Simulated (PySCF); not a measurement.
## Correlation energy of Zn (zinc, neutral)

[Ar] 3d10 4s1 4p1, high-spin 3P determinant (an excited configuration). Computed with PySCF 2.14 in x2c-TZVPPall with one added diffuse shell each of s, p, d, f type (7s6p5d3f1g, 80 functions), with scalar relativity by spin-free X2C-1e. Frozen: [Ar]; 12 electrons correlated.

```csv
level,correlation energy (mhartree)
CCSD,-423.05
(T),-12.96
CCSD(T),-436.01
```

Diagnostics: T1 = 0.015, D1 = 0.0457, largest double amplitude 0.025.

**Question.** Is a single reference adequate?

**Answer.** Yes: T1 lies below 0.03 and no double amplitude reaches 0.07.
